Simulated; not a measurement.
Cost against result

Saddle point of CH$_{6}$BFO, closed shell (CH₄O ([CH3][OH]) + BH₂F ([BH2][F]) → CH₅BO ([BH2][O][CH3]) + HF; bonds formed: F2–H5; dative contacts that become bonds: B1–O6; bonds broken: B1–F2, H5–O6), PBE0-D4/def2-TZVP structure:

```
10
angstrom
B -0.0172 -1.2197 -0.0784
F 1.2977 -1.0290 -1.1350
H -1.0088 -1.1618 -0.7465
H 0.2510 -2.1866 0.5669
H 1.2668 -0.1988 -0.4373
O 0.4195 0.0587 0.5263
C -0.3963 1.2097 0.3518
H 0.1879 2.0859 0.6330
H -1.2679 1.1375 1.0039
H -0.7328 1.3040 -0.6845
```

Barriers are electronic and count from the start structure reached by relaxing down the imaginary mode.

Basis: as named in each row; cores frozen in the correlated methods. B3LYP uses VWN-RPA correlation. Extrapolation: Hartree–Fock as exp(−7.88 √X), correlation as X^−2.97.

Times are rough, for one single point on 4 threads of a shared host (AMD EPYC 7R43).

The estimate by CCSD(T) at an estimated basis limit (MP2 extrapolated from triple and quadruple zeta, plus CCSD(T) − MP2 in triple zeta) is 24.39 kcal/mol.

```tsv
method	basis	time (s)	barrier (kcal/mol)	method less estimate
HF	STO-3G	under 1	27.31	2.92
PBE-D4	STO-3G	under 1	0.43	-23.97
SPW92	def2-SVP	under 1	14.89	-9.50
PBE-D4	def2-SVP	under 1	17.83	-6.56
B3LYP-D4	6-31G	under 1	22.83	-1.56
PBE0-D4	def2-SVP	under 1	21.07	-3.32
SPW92	def2-TZVPP	under 1	16.87	-7.52
PBE-D4	def2-TZVPP	1	19.59	-4.80
BLYP-D4	def2-TZVPP	1	21.29	-3.11
B3LYP-D4	def2-TZVPP	1	23.45	-0.95
BHLYP-D4	def2-TZVPP	1	26.86	2.47
PBE0-D4	def2-TZVPP	2	22.54	-1.86
CAM-B3LYP-D4	def2-TZVPP	2	23.60	-0.79
wB97M-V	def2-SVP	2	21.80	-2.59
r2SCAN-D4	def2-TZVPP	2	22.12	-2.28
CCSD(T)	def2-SVP	2	24.01	-0.38
r2SCAN0-D4	def2-TZVPP	2	24.03	-0.37
PBE-QIDH	def2-TZVPP	3	23.96	-0.44
RPA on PBE	def2-TZVPP	3	23.24	-1.15
B2PLYP	def2-TZVPP	3	23.68	-0.71
wB97X-V	def2-TZVPP	4	23.67	-0.73
wB97M-V	def2-TZVPP	4	23.53	-0.87
B97M-V	def2-TZVPP	4	25.75	1.36
MP2	def2-QZVPP	11	23.25	-1.14
CCSD(T)	def2-TZVPP	44	24.16	-0.24
```

All methods are single points on the PBE0-D4 structures.

No T1 diagnostic of these runs exceeds 0.013.

The step is the kind of ligand exchange by which a precursor binds to a hydroxyl group, or is hydrolysed, in atomic layer deposition of oxides.

Labels in which every atom is bracketed show which atoms are joined, not bond orders.
